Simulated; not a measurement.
Bk XVI, 82 electrons, occupied as [Hg] 5f2.

Calculated with a radial shooting solver on a logarithmic mesh with Libxc functionals: Dirac Kohn-Sham, exchange-only PBE, spin-unpolarised, spherical densities, finite nucleus; open shells fill j = l - 1/2 first; Fermi nuclear charge, rms radius 5.82 fm (estimated from 0.836 A^(1/3) + 0.57 fm).

Energy parts (eV):
part                   energy
total              -874316.87
kinetic            1103053.30
electron-nucleus  -2263410.40
Hartree             299981.32
exchange            -13941.09

Orbitals (lengths in bohr, moments of r in powers of bohr; <r^-3> diverges for s and p1/2):
orbital  occ.  eigenvalue (eV)  <r^-3>      <r^2>      <r>
1s1/2       2        -131983.1       -  0.0002249  0.01261
2s1/2       2        -25387.15       -   0.003282  0.05203
2p1/2       2        -24567.66       -   0.002229  0.04177
2p3/2       4        -19571.49   42910   0.003388  0.05270
3s1/2       2        -6725.989       -    0.02127   0.1358
3p1/2       2        -6344.668       -    0.01897   0.1271
3p3/2       4        -5177.382   10900    0.02502   0.1466
3d3/2       4        -4572.380    1950    0.01864   0.1260
3d5/2       6        -4342.998    1452    0.02024   0.1317
4s1/2       2        -1970.237       -    0.09737   0.2934
4p1/2       2        -1794.094       -    0.09633   0.2907
4p3/2       4        -1480.936    2969     0.1225   0.3284
4d3/2       4        -1200.844   505.0     0.1200   0.3228
4d5/2       6        -1144.272   365.3     0.1281   0.3338
4f5/2       6        -775.7330   93.43     0.1176   0.3178
4f7/2       8        -760.2852   86.82     0.1213   0.3231
5s1/2       2        -655.4436       -     0.3971   0.5962
5p1/2       2        -583.2860       -     0.4227   0.6139
5p3/2       4        -501.6466   778.6     0.5285   0.6871
5d3/2       4        -393.5382   117.2     0.6192   0.7409
5d5/2       6        -380.5775   84.39     0.6560   0.7629
6s1/2       2        -289.3106       -      1.449    1.144
5f5/2       2        -255.6752   15.96     0.9198   0.8979
5f7/2       0        -253.0933   14.84     0.9419   0.9089

The highest occupied level is 5f5/2 at -255.68 eV. Summed over all electrons, <r^2> = 19.11 bohr^2, which gives a Langevin (diamagnetic) susceptibility term of -15.1 x 10^-6 cm^3/mol. For comparison, the ionisation energy in NIST's Atomic Spectra Database is 279 eV (theoretical). In exact Kohn-Sham theory the highest level is minus the ionisation energy, but local and semilocal functionals leave it too shallow, through self-interaction and a potential that decays too fast; potentials with the right tail come closer. The density falls to 0.001 e/bohr^3 at r = 2.19 bohr. The electron density at the nucleus is 9.456e+06 e/bohr^3.

Beside tabulated values, note that spin-unpolarised runs miss the spin-polarisation part of the exchange energy of open shells.

Run time: the calculation behind this needed 0.18 s of wall time on one thread (processor not recorded).
